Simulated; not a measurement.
These are frozen-core SC-NEVPT2@CASSCF(2e,2o)/cc-pVTZ // B3LYP-D3(BJ)/def2-TZVP values and carry that method's errors.

Input:
```yaml
crystal:
  periodic: [false, false, false]
  atoms:
    - { symbol: C, position_ang: [2.215685, 0.306683, -0.277335] }
    - { symbol: C, position_ang: [1.036526, -0.055109, -0.436769] }
    - { symbol: N, position_ang: [-0.086657, -0.519853, -0.69936] }
    - { symbol: C, position_ang: [-1.323035, -0.123329, -0.152326] }
    - { symbol: H, position_ang: [3.215574, 0.654856, -0.104038] }
    - { symbol: H, position_ang: [-1.7943, -1.04493, 0.234463] }
    - { symbol: H, position_ang: [-1.285593, 0.678806, 0.580343] }
    - { symbol: H, position_ang: [-1.978206, 0.102872, -1.012899] }
basis:
  gaussian: { orbitals: cc-pVTZ }
correlation:
  method: sc_nevpt2
  active_space: { window: { electrons: 2, orbitals: 2 } }
total_charge: 1
```

Output:

```
Functional definition: HF
1008 factors; integrals over basis functions are off by at most 9.3e-4 eV
mean field evaluation 1: about -4622.2043 eV, gradient 3.7e1 eV
mean field evaluation 2: about -4622.2092 eV, gradient 3.7e1 eV
mean field evaluation 4: about -4625.9544 eV, gradient 7.0e0 eV
mean field evaluation 8: about -4626.1561 eV, gradient 7.6e-1 eV
mean field -4626.16168440 eV, -170.0083061766 hartree, gradient 2.3e-6 eV, S^2 0.000000; 0 other end points of the search recorded, 0 dependent functions left out; unrestricted orbitals would lower it
reference -4626.16168440 eV, -170.0083061766 hartree; 14, 14 occupied and 162, 162 virtual orbitals, 1008 factors
state -4627.05018308 eV, -170.0409579010 hartree
state -4627.05018308 eV, -170.0409579010 hartree; corrected -4643.37326430 eV, -170.6408200717 hartree
Total energy: -4643.37326430 eV, -170.6408200717 hartree
```
